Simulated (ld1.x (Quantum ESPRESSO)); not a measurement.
Rh: ultrasoft pseudisation with BP86, scalar-relativistic reference atom.

The input file (ld1.x (Quantum ESPRESSO) 7.5):

```
&input
   title='Rh', zed=45., rel=1, dft='BP', iswitch=3,
   config='[Kr] 4d7 5s0 5p0',
   nld=3, rlderiv=2.25, eminld=-10.0, emaxld=5.0, deld=0.04
 /
 &inputp
   pseudotype=3, tm=.true., lloc=-1, rcloc=1.95,
   nlcc=.true., new_core_ps=.true., rcore=1.75,
   which_augfun='PSQ', rmatch_augfun=1.20,
   file_pseudopw='Rh.UPF', file_wfcaegen='ae.wfc', file_wfcncgen='nc.wfc', file_beta='beta', file_chi='chi', file_wfcusgen='us.wfc'
 /
6
4S  1  0   2.00   0.00  1.40  1.80  0.0
5S  2  0   0.00   0.00  1.40  1.80  0.0
4P  2  1   6.00   0.00  1.55  1.65  0.0
5P  3  1   0.00   0.00  1.55  1.65  0.0
4D  3  2   7.00   0.00  1.75  2.05  0.0
4D  3  2   0.00  -1.45  1.75  2.05  0.0
 &test
   configts(1)='4s2 4p6 4d7 5s0 5p0'
 /
```

Command:

```bash
ld1.x < Rh.in > Rh.out
```

Output (shortened: banner, matrices, multipoles, cross overlaps and the repeated all-electron block are left out):

```
[... start of the log left out ...]
     s(3P/3P) =  1.000000  <r> =   0.3905  <r2> =    0.1772  r(max) =   0.3433
     s(4S/4S) =  1.000000  <r> =   0.9772  <r2> =    1.0819  r(max) =   0.8766
     s(4P/4P) =  1.000000  <r> =   1.0746  <r2> =    1.3223  r(max) =   0.9449
     s(3D/3D) =  1.000000  <r> =   0.3704  <r2> =    0.1640  r(max) =   0.2918
     s(4D/4D) =  1.000000  <r> =   1.4435  <r2> =    2.4898  r(max) =   1.1256
     s(5S/5S) =  1.000000  <r> =   2.6381  <r2> =    7.8311  r(max) =   2.3241
     s(5P/5P) =  1.000000  <r> =   3.1971  <r2> =   11.5671  r(max) =   2.7686

     ------------------------ End of All-electron run ------------------------

     --------------------- Generating US pseudopotential ---------------------

      Generating local potential from pseudized AE potential:
      Matching radius rcloc =   1.9500

      Local pseudo, rcloc= 1.951 Estimated cut-off energy=     6.16 Ry

      Computing core charge for nlcc:

       r > 1.77 : true rho core
      Core charge pseudized with two Bessel functions
      Integrated core pseudo-charge :   0.01
      Wfc-us  4S rcutus= 1.810  Estimated cut-off energy=    17.40 Ry
      Wfc-us  5S rcutus= 1.810  Estimated cut-off energy=    35.71 Ry
      Wfc-us  4P rcutus= 1.638  Estimated cut-off energy=    31.59 Ry
      Wfc-us  5P rcutus= 1.638  Estimated cut-off energy=    58.21 Ry
      Wfc-us  4D rcutus= 2.051  Estimated cut-off energy=    28.07 Ry
      Wfc-us  4D rcutus= 2.051  Estimated cut-off energy=    32.22 Ry
           2        1234        1233   98.823705504441278

 %%%%%%%%%%%%%%%%%%%%%%%%%%%%%%%%%%%%%%%%%%%%%%%%%%%%%%%%%%%%%%%%%%%%%%%%%%%%%%
     Error in routine compute_chi (1):
     n is too large
 %%%%%%%%%%%%%%%%%%%%%%%%%%%%%%%%%%%%%%%%%%%%%%%%%%%%%%%%%%%%%%%%%%%%%%%%%%%%%%

     stopping ...
```

The run stopped because near the origin the numerical χ = (ε − T − V_loc)φ did not join its small-r series within 0.05 bohr.

The run took about 0.13 s on one core of a shared server CPU.
